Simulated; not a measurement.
A set of 12 reactions (group exchange), with CCSD(T)/CBS values in kJ/mol:

```tsv
reaction	ΔE
`C=C[SiH2][SiH3]` + `BN(CC)[SiH2]Cl` → `BN([SiH2][SiH3])[SiH2]Cl` + `C=CCC`	-75.0
`[AlH2][O]B1CC1` + `[CH3][GaH2]` → `[CH3][GaH][B]1CC1` + `[OH][AlH2]`	106.4
`CC[SiH2]N` + `C=CC(C)C` → `C=C[SiH](N)CC` + `CCC`	-31.6
`[SiH3]C[SiH2]C=S` + `C=[CH][AlH2]` → `[AlH2][SiH2]C[SiH3]` + `C=CC=S`	-6.7
`CO/C(F)=[CH]/[AlH2]` + `N#CCF` → `N#C[CH2][AlH2]` + `CO/C(F)=C/F`	18.1
`[SiH3][SiH2]C[TeH]` + `[GaH3]` → `[SiH3][SiH2][CH2][GaH2]` + H₂Te	-35.9
`[CH3][Ga]([CH3])[SeH]` + `[GaH3]` → `[GaH2][SeH]` + `[CH3][GaH][CH3]`	3.7
`CO[B]([AlH2])[SiH3]` + `CNCSC` → `CO[B](C)[AlH2]` + `CNCS[SiH3]`	-128.2
`BNC(=O)S` + CH₄ → `BNC(C)=O` + H₂S	5.7
`C[Te]B(O)O` + `C[SiH2]C(F)Br` → `C[SiH2][Te]B(O)O` + `CC(F)Br`	-91.7
`C[NH][Ga]([Cl])[Cl]` + `O=C=NCF` → `O=C=[N][Ga]([Cl])[Cl]` + `CNCF`	-55.3
`[NH2][Al]([NH2])[O][SiH3]` + `CC(O)O` → `OC(O)C[SiH3]` + `[NH2][Al]([NH2])[OH]`	120.3
```

Computed with an electronic-structure code on PBE0-D4/def2-TZVP structures; ΔE is electronic, products minus reactants. CBS: MP2 limit from def2 TZ/QZ plus the TZ coupled-cluster correction, frozen cores. This one scheme is used for every species. Double bonds are as drawn, so ΔE can hold a change between cis and trans. Functionals use def2-TZVPP. B3LYP here is the variant with VWN-RPA as its local correlation; programs differ in this. Elements past krypton have def2 core potentials. For Br, Ga, Se, Te outer-core shells are correlated without core-valence functions, which leaves a few kJ/mol of doubt a bond. Scalar relativity is left out up to krypton. Each species was taken in one conformer, which may not be the lowest.

(1) Give the mean, mean absolute and largest difference (level minus CCSD(T)/CBS, kJ/mol) for: r2SCAN-D4, PBE0-D4, PBE, r2SCAN, B3LYP, HF/def2-TZVPP, MP2/def2-TZVPP, SCS-MP2/def2-TZVPP, CCSD/def2-TZVPP, CCSD(T)/def2-TZVPP, HF/def2-QZVPP, MP2/def2-QZVPP, SCS-MP2/def2-QZVPP, CCSD/CBS(def2). (Best estimate.)

The largest T1 diagnostic in the set is 0.016, for `C=CC=S` (customary mark 0.02).

CCSD(T)/CBS is a level of theory with its own doubt, and the functionals carry their triple-zeta basis error, so these figures describe this set and don't rank the functionals.

## Answers

(1) Computed: 
```
             level  mean  mean absolute  largest
         r2SCAN-D4  -1.3            4.8    -20.2
           PBE0-D4  -2.6            5.1    -24.6
               PBE  -1.7            8.1    -30.9
            r2SCAN  -1.3            5.0    -20.5
             B3LYP   1.8            5.0     13.9
     HF/def2-TZVPP   2.6           12.5     32.5
    MP2/def2-TZVPP   0.5            3.6     -7.7
SCS-MP2/def2-TZVPP   2.3            3.8      9.1
   CCSD/def2-TZVPP   0.3            3.1     -5.8
CCSD(T)/def2-TZVPP   0.3            1.7     -3.7
     HF/def2-QZVPP   3.0           12.7     34.5
    MP2/def2-QZVPP   0.5            3.6     -8.5
SCS-MP2/def2-QZVPP   2.3            3.9      9.9
    CCSD/CBS(def2)  -0.1            2.1     -5.0
```

Wall times of runs on species here (3 to 17 atoms): PBE0-D4/def2-TZVPP single point (47 runs), 0.25 to 6.5 s each on 2 to 4 threads, plus one NVIDIA H100 GPU for 4 of the runs; r2SCAN-D4/def2-TZVPP single point (47 runs), 0.45 to 9.5 s each on 2 to 4 threads, plus one NVIDIA H100 GPU for 4 of the runs; CCSD(T)/def2-QZVPP single point (6 runs), 3 to 37 s each on 2 threads, plus one NVIDIA H100 GPU for one of the runs; PBE0-D4/def2-TZVP relaxation (47 runs), 0.6 s to 2 min each on 2 to 4 threads, plus one NVIDIA H100 GPU for 5 of the runs; CCSD(T)/def2-TZVPP single point (47 runs), 0.3 s to 17 min each on 2 to 4 threads, plus one NVIDIA H100 GPU for 6 of the runs; PBE0-D4/def2-TZVP vibrational analysis (30 runs), 1.5 s to 4.1 min each on 2 to 4 threads. They ran on various AMD EPYC, Arm Neoverse and Intel Xeon processors (where recorded). Some hosts and some GPUs were shared, and the program was a development build.
